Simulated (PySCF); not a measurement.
C4H6FIn, SMILES [In]([F])([CH]=C)[CH]=C.

Geometry: PBE-D3(BJ)/def2-SVP. The def2 effective core potentials stand for the cores of In; spin–orbit coupling is left out. Other conformers were not sampled.

Two levels are set side by side: TDA-PBE/def2-SVPD (PySCF) and TDA-M06-2X/def2-SVPD (PySCF). Vertical, same geometry. The lowest singlet is HOMO→LUMO 99 % with PBE and HOMO→LUMO 94 % with the other functional; states are paired by order. Differences are taken from unrounded values.

| quantity | TDA-M06-2X | TDA-PBE | TDA-PBE minus TDA-M06-2X |
|---|---|---|---|
| lowest singlet excitation (eV) | 4.84 | 4.21 | -0.63 |
| lowest triplet excitation (TDA) (eV) | 4.33 | 3.95 | -0.38 |
| first bright state (f over 0.05) (eV) | 6.05 | 5.89 | -0.16 |
| its oscillator strength | 0.14 | 0.26 | 0.12 |

A lower first singlet is the usual sign of a functional without exact exchange. Differences between two approximate levels are no errors against the true value.

Rough cost on one machine, each run with all the roots and properties that it gave: TDA-M06-2X against TDA-PBE about 8 times.
